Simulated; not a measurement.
The numbers below are computed, except where a source is named.
All-electron atom: Sg4+ in [Rn] 5f14 6d2.

Code: a radial shooting solver on a logarithmic mesh with Libxc functionals. Model: scalar-relativistic Kohn-Sham, PBE, spin-unpolarised, spherical densities, point nucleus.

Energy parts (hartree):
part                        energy
total                  -40531.0747
kinetic                 51905.7836
electron-nucleus      -106346.1545
Hartree                 14523.3327
exchange-correlation     -614.0365

Orbitals (lengths in bohr, moments of r in powers of bohr):
orbital  occ.  eigenvalue (hartree)       <r^4>   <1/r>
1s          2             -6121.562   8.657e-08   165.8
2s          2             -1214.672  0.00001096   39.04
2p          6             -942.2185  0.00001217   29.09
3s          2             -321.1892   0.0003880   14.05
3p          6             -247.9713   0.0005381   11.35
3d         10             -199.1702   0.0004272   10.31
4s          2             -89.70262    0.007362   6.147
4p          6             -66.00257     0.01138   5.114
4d         10             -47.40406     0.01388   4.596
4f         14             -29.34609     0.01323   4.249
5s          2             -22.89767      0.1127   2.878
5p          6             -15.17266      0.2007   2.389
5d         10              -8.60444      0.3657   2.022
6s          2              -4.85167       2.336   1.254
6p          6              -2.95351       5.942  0.9656
5f         14              -2.59110       1.364   1.526
6d          2              -1.47605       24.81  0.6698
7s          0              -1.45338       59.86  0.5233
7p          0              -1.03735       150.4  0.4113

The highest occupied level is 6d at -40.165 eV. For comparison, the ionisation energy in NIST's Atomic Spectra Database is 47.2 eV (semi-empirical). In exact Kohn-Sham theory the highest level is minus the ionisation energy, but local and semilocal functionals leave it too shallow, through self-interaction and a potential that decays too fast; potentials with the right tail come closer.

Beside tabulated values, note that spin-unpolarised runs miss the spin-polarisation part of the exchange energy of open shells, and scalar-relativistic runs lack spin-orbit coupling.

Run time: the calculation behind this took 0.28 s of wall time on one thread (processor not recorded).
